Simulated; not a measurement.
The gradient vanishes at this geometry of SiHF (point group C∞v).

```xyz
3

Si     0.0000     0.0000    -0.0170
H      0.0000     0.0000     1.7264
F      0.0000     0.0000    -1.7094
```
Charge 0, spin multiplicity 1.

Q: A frequency calculation with PBE/def2-TZVP, restricted follows. What does it show?

A: Saddle of order 2, 1320i, 1320i cm⁻¹. Harmonic wavenumbers (cm⁻¹): 1320i, 1320i, 600, 1322. The lowest imaginary mode moves mainly H2. Stepping along it and relaxing lowers the energy by 67.1 kcal/mol: the stretched Si1–H2 bond shortens, and the centre is bent, 96°, SMILES F[SiH] (that point against this one: H–Si 1.56 against 1.74 Å; F–Si 1.63 against 1.69 Å; sorted bond angles differing by up to 84°), and the point group is then Cs (minimum).
